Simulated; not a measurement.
CH3F3Si (`FC[SiH](F)F`). Total charge 0; spin multiplicity 1.

```xyz
8

F    -0.790    1.360   -1.132
C    -0.475    0.034   -0.859
Si    0.468   -0.058    0.759
F     0.925   -1.567    0.954
F    -0.496    0.313    1.961
H     0.124   -0.359   -1.688
H    -1.404   -0.545   -0.814
H     1.649    0.821    0.818
```

List the harmonic frequencies (cm⁻¹, unscaled) at PBE0-D4/def2-TZVP. (Estimate.)

The program gave: 70, 140, 263, 286, 360, 683, 760, 815, 855, 906, 971, 1076, 1243, 1325, 1457, 2291, 3044, 3098.

Is this a minimum?

Yes, all 18 modes are real.

Give the ideal-gas thermochemistry at 298.15 K and 1 bar (rigid rotor, harmonic oscillator; point group C1, symmetry number 1).

Zero-point energy 117.5 kJ/mol; H(298) − E = 135.8 kJ/mol; entropy 330.0 J/(mol·K), of which translation 166.3, rotation 111.3, vibration 52.4; G(298) − E = 37.4 kJ/mol. Modes under 100 cm⁻¹ are hindered rotations or soft bends, so the harmonic entropy is rough.

And at 400, 500, 600, 800 and 1000 K?


```csv
T (K),H − E (kJ/mol),S (J/mol/K),G − E (kJ/mol)
400,145.7,358.5,2.3
500,156.9,383.3,-34.8
600,169.2,405.6,-74.2
800,196.2,444.4,-159.4
1000,225.6,477.2,-251.6
```

Rotational constants (cm⁻¹)?

0.2158, 0.08843, 0.06902.

Wall-clock times of runs on this molecule (8 atoms): PBE0-D4/def2-TZVP relaxation, 30 s; PBE0-D4/def2-TZVP vibrational analysis, 2.2 min. They ran on 2 threads of Arm Neoverse V1. The hosts were shared, and the program was a development build.
